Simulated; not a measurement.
Reaction (cleavage of the Si–Si bond): `B[SiH](C)[SiH3]` + `[NH2][SbH][OH]` → `[OH][SbH][NH][SiH3]` + `B[SiH2]C`

Program: an electronic-structure code. Geometries: PBE0-D4/def2-TZVP. ΔE: electronic, gas phase. CCSD(T)/CBS is the MP2 limit (def2-TZVPP, def2-QZVPP) plus CCSD(T) − MP2 in def2-TZVPP, frozen cores. Elements past krypton have def2 core potentials. For Sb outer-core shells are correlated without core-valence functions, which leaves a few kJ/mol of doubt a bond. One conformer a species, not always the lowest.

| species | SCS-MP2/def2-TZVPP energy (Eh) |
| --- | --- |
| `B[SiH](C)[SiH3]` | -646.23162 |
| `[NH2][SbH][OH]` | -371.74670 |
| `[OH][SbH][NH][SiH3]` | -662.01048 |
| `B[SiH2]C` | -355.99283 |

(1) Work out ΔE.

Largest T1 diagnostic among the species: 0.014.

Answers

(1) ΔE = (-662.01048) + (-355.99283) − (-646.23162) − (-371.74670) = -0.02499 Eh = -65.6 kJ/mol. CCSD(T)/CBS gives -53.5 kJ/mol.

From PBE to PBE0 (25 % exact exchange), in def2-TZVPP and without D4, ΔE moves by −8.2 kJ/mol. In def2-TZVPP, CCSD(T) changes the Hartree–Fock value by +18.9 kJ/mol (the triples alone add +2.9 kJ/mol) and MP2 changes it by +11.7 kJ/mol.

Wall times of runs on species here (7 to 13 atoms): PBE0-D4/def2-TZVPP single point (4 runs), 2.1 to 4.9 s each; CCSD(T)/def2-TZVPP single point (4 runs), 36 s to 4.9 min each. They ran on 2 to 4 threads of various Arm Neoverse processors. The hosts were shared, so the times are rough. The program was a development build.
